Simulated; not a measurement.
Ac50+, 39 electrons, occupied as [Kr] 4d3. All-electron calculation, scalar-relativistic Kohn-Sham, PBEsol, spin-polarised, spherical densities, finite nucleus; open shells are filled with parallel spins first (spin-orbit coupling, left out, can overturn this in heavy ions); Fermi nuclear charge, rms radius 5.6697 fm. Program: a radial shooting solver on a logarithmic mesh with Libxc functionals.

Normalised radial functions P(r) = r R(r), r in bohr:

r	3d down	4d down	5s up
0.002272	0.0008	0.0005	0.3117
0.003309	0.0022	0.0014	0.3662
0.004858	0.0059	0.0039	0.4017
0.007075	0.0159	0.0105	0.3880
0.01039	0.0426	0.0280	0.2837
0.01513	0.1084	0.0710	0.0586
0.02204	0.2617	0.1705	-0.2716
0.03235	0.5941	0.3819	-0.5684
0.04712	1.1802	0.7372	-0.5193
0.06917	2.0071	1.1658	0.0978
0.1007	2.6707	1.2640	0.7966
0.1479	2.5571	0.4368	0.4138
0.2154	1.5468	-1.1594	-0.9233
0.3138	0.4924	-2.0294	-0.6337
0.4606	0.0591	-1.2220	1.4196
0.6709	0.0019	-0.2555	1.3606
0.985	0.0000	-0.0119	0.2387
1.435	0.0000	-0.0001	0.0066

3d down: eigenvalue -5724.3 eV, 0 radial nodes, <r> = 0.142 bohr, 90 % of the charge inside 0.218 bohr. 4d down (empty): eigenvalue -2769.1 eV, 1 radial node at r = 0.165 bohr, <r> = 0.321 bohr, 90 % of the charge inside 0.467 bohr. 5s up (empty): eigenvalue -1953.8 eV, 4 radial nodes at r = 0.0163, 0.0661, 0.167, 0.354 bohr, <r> = 0.530 bohr, 90 % of the charge inside 0.735 bohr.

Timing: the calculation behind this took 0.16 s of wall time on one thread (processor not recorded).
